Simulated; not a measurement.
Results of a calculation; reference values are marked as such.
Species: Po+. Configuration: [Hg] 6p3. Level of theory: scalar-relativistic Kohn-Sham, BLYP, spin-polarised, spherical densities, finite nucleus; open shells are filled with parallel spins first (spin-orbit coupling, left out, can overturn this in heavy ions); Fermi nuclear charge, rms radius 5.5628 fm (a radial shooting solver on a logarithmic mesh with Libxc functionals).

Unscreened Slater integrals over Kohn-Sham orbitals (eV). They are taken over the spin-up orbitals.

integral,value
"F0(6p,6p)",9.4029
"F2(6p,6p)",5.1072
"F0(6p,6s)",10.447
"G1(6p,6s)",6.3980
"F0(6p,5d)",11.615
"F2(6p,5d)",3.5971
"G1(6p,5d)",1.3150
"G3(6p,5d)",1.1336
"F0(6p,5p)",11.907
"F2(6p,5p)",2.7688
"G0(6p,5p)",0.45878
"G2(6p,5p)",0.62119
"F0(6s,6s)",12.112
"F0(6s,5d)",14.363
"G2(6s,5d)",2.8684
"F0(6s,5p)",14.917
"G1(6s,5p)",1.1498
"F0(5d,5d)",20.858
"F2(5d,5d)",10.936
"F4(5d,5d)",7.3309
"F0(5d,5p)",23.151
"F2(5d,5p)",11.788
"G1(5d,5p)",14.447
"G3(5d,5p)",9.0175
"F0(5p,5p)",26.554
"F2(5p,5p)",14.330

Derived for the open shells (J is the average intra-shell exchange parameter used in DFT+U). 6p: J = F2/5 = 1.021 eV.

Cost: the calculation behind this needed 0.28 s of wall time on one thread (processor not recorded).
